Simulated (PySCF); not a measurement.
The aim was a calculation of C₃H₁₀BFN₂ (SMILES CNB(F)N(C)C), singlet, geometry from GFN2-xTB with PySCF with CASSCF(10,8)/STO-3G.

Input for PySCF:
```python
from pyscf import gto, scf, mcscf
import numpy

mol = gto.M(
    atom='''
B     0.071231   -0.345830    0.021022
F     0.593917   -1.311515    0.813626
N    -0.411186   -0.746670   -1.235225
C    -0.397526   -2.096560   -1.752425
H    -0.812646   -0.083228   -1.875788
H     0.191158   -2.157206   -2.673064
H    -1.413076   -2.444611   -1.965311
H     0.047955   -2.752384   -1.008989
N     0.058720    0.968296    0.526304
C     0.578407    1.293492    1.836312
C    -0.452225    2.128618   -0.160650
H     1.396194    2.017885    1.755039
H    -0.207121    1.730646    2.462386
H     0.951098    0.393561    2.315631
H    -1.262588    2.589476    0.415826
H     0.338618    2.876338   -0.290591
H    -0.835682    1.857627   -1.139860
''',
    basis='sto-3g',
    charge=0,
    spin=0,
    verbose=4,
)

mf = scf.RHF(mol)
mf.kernel()
mc = mcscf.CASSCF(mf, 8, 10)
mc.fix_spin_(ss=0.0)
mc.max_cycle_macro = 1
mc.kernel()
occ = numpy.linalg.eigvalsh(mc.fcisolver.make_rdm1(mc.ci, mc.ncas, mc.nelecas))[::-1]
ss = mc.fcisolver.spin_square(mc.ci, mc.ncas, mc.nelecas)[0]
print('natural occupations', occ.round(4), ' <S^2>', round(ss, 4))
```

It wrote (shortened):

```
max_cycle_macro = 1
max_cycle_micro = 4
conv_tol = 1e-07
conv_tol_grad = None
orbital rotation max_stepsize = 0.02
orbital rotation threshold for CI restart = 0.01
augmented hessian ah_max_cycle = 30
augmented hessian ah_conv_tol = 1e-12
augmented hessian ah_linear dependence = 1e-14
augmented hessian ah_level shift = 1e-08
augmented hessian ah_start_tol = 2.5
augmented hessian ah_start_cycle = 3
augmented hessian ah_grad_trust_region = 3
kf_trust_region = 3
kf_interval = 4
ci_response_space = 4
ci_grad_trust_region = 3
with_dep4 0
natorb = False
canonicalization = True
sorting_mo_energy = False
ao2mo_level = 2
internal_rotation = False
******** <class 'pyscf.fci.addons.SpinPenaltyFCISolver'> ********
max. cycles = 50
conv_tol = 1e-08
davidson only = True
linear dependence = 1e-12
level shift = 0.001
max iter space = 12
nroots = 1
pspace_size = 400
spin = None
CASCI E = -348.088438607853  S^2 = 0.0000000
Set conv_tol_grad to 0.000316228
macro iter   1 ( 21 JK    4 micro), CASSCF E = -348.094590474243  dE = -6.15186639e-03  S^2 = 0.0000000
               |grad[o]|=0.0126  |grad[c]|=0.00948  |ddm|=0.021  |maxRot[o]|=0.291
1-step CASSCF not converged,   1 macro ( 21 JK   4 micro) steps
CASSCF canonicalization
Density matrix diagonal elements [1.99388391 1.99577111 1.99911757 1.99448184 1.99507889 0.01537095
 0.00207459 0.00422114]
CASSCF energy = -348.094590474243
CASCI E = -348.094590474243  E(CI) = -20.7775017715591  S^2 = 0.0000000
natural occupations [1.9991e+00 1.9958e+00 1.9954e+00 1.9949e+00 1.9941e+00 1.4500e-02
 4.4000e-03 1.9000e-03]  <S^2> 0.0
```

Question: Find the mistake and give the fix.

Answer: max_cycle_macro is too small. The run doesn't converge: `1-step CASSCF not converged,   1 macro ( 21 JK   4 micro) steps`. Mend: leave the default.
```diff
 mc.fix_spin_(ss=0.0)
-mc.max_cycle_macro = 1
 mc.kernel()
```
The mended run converges to -348.13424 Eh.
